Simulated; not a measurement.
Species: Bh2+. Configuration: [Rn] 5f13.5 6d4 7s0.5 7p1 (fractional occupations, a model configuration).

All-electron calculation, Dirac Kohn-Sham, PBE, spin-unpolarised, spherical densities, finite nucleus; open shells are shared between the two j in proportion to 2j + 1; Fermi nuclear charge, rms radius 5.97 fm (estimated from 0.836 A^(1/3) + 0.57 fm). Program: a radial shooting solver on a logarithmic mesh with Libxc functionals.

Energy parts (eV):
part                       energy
total                 -1137182.90
kinetic                1547258.76
electron-nucleus      -3076484.35
Hartree                 409450.22
exchange-correlation    -17407.53

Orbitals (lengths in bohr, moments of r in powers of bohr; <r^-3> diverges for s and p1/2; r(max) is where P^2 peaks; r(90%) holds 90 % of the orbital's charge):
orbital	occ.	eigenvalue (eV)	<1/r>	r(90%)	r(max)	<r^-3>
1s1/2	2	-169272.2	166.1	0.0202	0.005945	-
2s1/2	2	-33658.52	43.79	0.0706	0.03779	-
2p1/2	2	-32718.30	44.11	0.0600	0.02538	-
2p3/2	4	-24327.94	27.22	0.0767	0.03652	62090
3s1/2	2	-8912.418	15.53	0.172	0.1081	-
3p1/2	2	-8460.272	15.52	0.164	0.09875	-
3p3/2	4	-6453.165	11.02	0.195	0.1204	16500
3d3/2	4	-5744.144	10.92	0.173	0.09142	2980
3d5/2	6	-5381.852	10.19	0.181	0.09685	2063
4s1/2	2	-2490.412	6.637	0.357	0.2393	-
4p1/2	2	-2273.108	6.548	0.355	0.2338	-
4p3/2	4	-1712.037	5.015	0.412	0.2739	4727
4d3/2	4	-1372.162	4.846	0.411	0.2601	827.4
4d5/2	6	-1277.284	4.585	0.426	0.2707	553.5
4f5/2	6	-830.0557	4.363	0.412	0.2230	148.0
4f7/2	8	-802.7047	4.265	0.419	0.2275	135.3
5s1/2	2	-629.0577	3.048	0.700	0.4804	-
5p1/2	2	-534.8252	2.942	0.721	0.4867	-
5p3/2	4	-380.4995	2.347	0.839	0.5639	1292
5d3/2	4	-242.8964	2.137	0.916	0.5880	200.1
5d5/2	6	-220.4887	2.030	0.954	0.6108	131.0
5f5/2	5.78571	-62.5340	1.608	1.24	0.6787	23.44
5f7/2	7.71429	-58.3756	1.565	1.28	0.6925	20.93
6s1/2	2	-120.4345	1.315	1.48	0.9755	-
6p1/2	2	-89.0031	1.200	1.62	1.036	-
6p3/2	4	-60.4171	0.9473	1.97	1.236	223.3
6d3/2	1.6	-25.7277	0.6963	2.74	1.535	20.39
6d5/2	2.4	-23.5237	0.6533	2.91	1.621	12.63
7s1/2	0.5	-24.6406	0.5078	3.59	2.265	-
7p1/2	0.333333	-17.7505	0.4303	4.23	2.610	-
7p3/2	0.666667	-14.1117	0.3551	5.03	3.155	29.54

The highest occupied level is 7p3/2 at -14.112 eV. The density falls to 0.001 e/bohr^3 at r = 4.40 bohr. The electron density at the nucleus is 2.244e+07 e/bohr^3. Summed over all electrons, <r^2> = 67.78 bohr^2, which gives a Langevin (diamagnetic) susceptibility term of -53.7 x 10^-6 cm^3/mol.

Run time: the run behind this needed 0.23 s of wall time on one thread (processor not recorded).
